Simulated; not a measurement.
Reactions of `FC[NH][SnH3]`.

Gas-phase electronic energies from the program, PBE0-D4/def2-TZVP geometries. CBS: MP2 limit from def2 TZ/QZ plus the TZ coupled-cluster correction, frozen cores. This one scheme is used for every species. Functionals use def2-TZVPP. Elements past krypton have def2 core potentials. For I, Sn outer-core shells are correlated without core-valence functions, which leaves a few kJ/mol of doubt a bond. One conformer a species, not always the lowest. Close contacts that the SMILES don't draw, and that count in the energies: Sn···O 2.65 Å in `CC(=O)[O][SnH3]`.

```tsv
reaction	CCSD(T)/CBS(def2) (kJ/mol)
`FC[NH][SnH3]` → `C[NH][SnH2][F]`	-114
`FC[NH][SnH3]` + `N=C=O` → `O=C=NCF` + `[NH2][SnH3]`	?
`FC[NH][SnH3]` + `OBO` → `OB[O][SnH3]` + `NCF`	-38
`FC[NH][SnH3]` + `C=N` → `C=[N][SnH3]` + `NCF`	3
`FC[NH][SnH3]` + acetic acid → `CC(=O)[O][SnH3]` + `NCF`	-55
`FC[NH][SnH3]` + HI → `[SnH3][I]` + `NCF`	-122
`FC[NH][SnH3]` + `N=C=O` → `O=C=[N][SnH3]` + `NCF`	?
`FC[NH][SnH3]` + `CNBF` → `FBN[CH2][SnH3]` + `NCF`	21
`FC[NH][SnH3]` + `OBF` → `FBOCF` + `[NH2][SnH3]`	?
```

(1) Fill in the missing values. (An estimate is asked.)

Largest T1 diagnostic: 0.018, for `N=C=O`.

Results:

(1) The calculation gave: `FC[NH][SnH3]` + `N=C=O` → `O=C=NCF` + `[NH2][SnH3]`: +25.1 kJ/mol; `FC[NH][SnH3]` + `N=C=O` → `O=C=[N][SnH3]` + `NCF`: -54.7 kJ/mol; `FC[NH][SnH3]` + `OBF` → `FBOCF` + `[NH2][SnH3]`: +32.7 kJ/mol.

Wall times of runs on species here (2 to 12 atoms): PBE0-D4/def2-TZVPP single point (19 runs), 0.35 to 6.5 s each; PBE0-D4/def2-TZVP vibrational analysis (16 runs), 3.6 s to 3.5 min each. They ran on 2 to 4 threads of various AMD EPYC and Arm Neoverse processors (where recorded). Some hosts were shared, so the times are rough. The program was a development build.
